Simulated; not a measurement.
Species: the neptunium ion Np83+. Configuration: [Ne].

Calculated with a radial shooting solver on a logarithmic mesh with Libxc functionals: scalar-relativistic Kohn-Sham, LB94 model potential, spin-polarised, spherical densities, finite nucleus; Fermi nuclear charge, rms radius 5.7436 fm.

Energy parts (eV):
part                   energy
kinetic             632666.41
electron-nucleus  -1161835.81
Hartree              29317.50
(The LB94 potential has no energy functional, so no total or exchange-correlation energy is given.)

Orbitals (lengths in bohr, moments of r in powers of bohr):
orbital,occ.,eigenvalue (eV),<r>,<r^4>
1s,2,-128111.4,0.01341,1.830e-07
2s,2,-30704.38,0.05567,0.00002357
2p,6,-26891.90,0.05176,0.00002109

The highest occupied level is 2p at -26892 eV. The electron density at the nucleus is 7.202e+06 e/bohr^3 (large components only).

The run behind this took 0.16 s of wall time on one thread (processor not recorded).
